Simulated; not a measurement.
Computed with an electronic-structure code on PBE0-D4/def2-TZVP structures; ΔE is electronic, products minus reactants. CCSD(T)/CBS is the MP2 limit (def2-TZVPP, def2-QZVPP) plus CCSD(T) − MP2 in def2-TZVPP, frozen cores. Functionals use def2-TZVPP. For Ge outer-core shells are correlated without core-valence functions, which leaves a few kJ/mol of doubt a bond. Scalar relativity is left out up to krypton. One conformer a species, not always the lowest.

`C[SiH](O)[GeH2][OH]` + `C=C[SiH](O)O` → `C=C[Si@@H](O)O[Si@@H](C)O` + `[OH][GeH3]`  (cleavage of the Si–Ge bond)

`C[SiH](O)[GeH2][OH]`:

Cartesian coordinates in Å:
```
C 0.592 -1.731 -0.259
Si 0.341 -0.173 0.735
O 1.752 0.438 1.347
Ge -0.587 1.555 -0.629
O -2.159 0.955 -1.268
H 0.956 -2.551 0.365
H -0.358 -2.041 -0.704
H 1.308 -1.569 -1.069
H -0.619 -0.475 1.843
H 2.220 -0.078 2.006
H 0.226 1.841 -1.903
H -0.831 2.880 0.129
H -2.841 0.948 -0.594
```

`C=C[SiH](O)O`:

```xyz
11

C    -0.274    1.124    1.482
C    -0.861    0.503    0.461
Si   -0.014   -0.775   -0.574
O     1.519   -0.852    0.017
O    -0.068   -0.394   -2.173
H    -0.787    1.878    2.073
H     0.749    0.897    1.766
H    -1.890    0.766    0.220
H    -0.668   -2.104   -0.523
H     2.091   -1.536   -0.332
H     0.202    0.493   -2.416
```

`C=C[Si@@H](O)O[Si@@H](C)O`:

Z-matrix (Å, degrees):
```
Si
C 1 1.846
O 1 1.630 2 110.4
O 1 1.655 2 106.2 3 -119.5
H 1 1.484 2 113.4 3 120.1
C 2 1.331 1 122.8 3 129.6
H 2 1.089 1 118.8 3 -49.8
Si 3 1.647 1 136.1 2 -85.0
H 4 0.958 1 116.6 2 -148.6
H 6 1.086 2 121.3 1 0.3
H 6 1.087 2 122.2 1 -179.3
C 8 1.846 3 109.9 1 -157.1
O 8 1.643 3 109.6 1 -38.5
H 8 1.487 3 107.1 1 81.4
H 12 1.092 8 110.6 3 59.4
H 12 1.093 8 110.7 3 -60.9
H 12 1.093 8 110.5 3 179.3
H 13 0.961 8 115.4 3 40.1
```

`[OH][GeH3]`:

Z-matrix (Å, degrees):
```
Ge
O 1 1.783
H 1 1.531 2 104.3
H 1 1.541 2 109.9 3 119.6
H 1 1.541 2 109.9 3 -119.6
H 2 0.959 1 112.7 3 180.0
```

| level | ΔE (kJ/mol) |
| --- | --- |
| PBE0-D4 | -119.4 |
| B2PLYP | -132.5 |
| r2SCAN | -128.8 |
| MP2/def2-TZVPP | -136.4 |

What does CCSD(T)/CBS give? (Estimate.)

The program gave: -131.1 kJ/mol. The listed levels differ from it by 11.7, -1.4, 2.3, -5.3 kJ/mol.

Largest T1 diagnostic among the species: 0.012.

In def2-TZVPP, CCSD(T) changes the Hartree–Fock value by +19.5 kJ/mol (the triples alone add +2.2 kJ/mol) and MP2 changes it by +16.6 kJ/mol. From PBE to PBE0 (25 % exact exchange), in def2-TZVPP and without D4, ΔE moves by −10.1 kJ/mol. The D4 term adds −5.1 kJ/mol with B3LYP and −3.1 kJ/mol with PBE0; it sums over pairs of atoms, weighted by their polarisabilities, and B3LYP, whose exchange is more repulsive, gets the larger term.

B3LYP here is the variant with VWN-RPA as its local correlation; programs differ in this.

CCSD(T)/CBS has its own doubt, a few kJ/mol and more with outer-core shells, so smaller differences from it don't rank the levels.

Wall-clock times of runs on species here (6 to 18 atoms): PBE0-D4/def2-TZVPP single point (4 runs), 0.4 to 9 s each on 2 to 4 threads, plus one NVIDIA H100 GPU for 2 of the runs; MP2/def2-QZVPP single point (3 runs), 6 to 20 s each on 2 to 4 threads, plus one NVIDIA H100 GPU for 2 of the runs; CCSD(T)/def2-TZVPP single point (4 runs), 2.5 s to 2.3 min each on 2 to 4 threads, plus one NVIDIA H100 GPU for 2 of the runs; CCSD(T)/def2-QZVPP single point, 29 s on 4 threads; PBE0-D4/def2-TZVP relaxation (4 runs), 2.2 to 73 s each on 2 to 4 threads, plus one NVIDIA H100 GPU for 2 of the runs; PBE0-D4/def2-TZVP vibrational analysis (2 runs), 11 s to 2.1 min each on 4 threads. They ran on various AMD EPYC, Arm Neoverse and Intel Xeon processors (where recorded). Some hosts and some GPUs were shared with other jobs. The program was a development build.
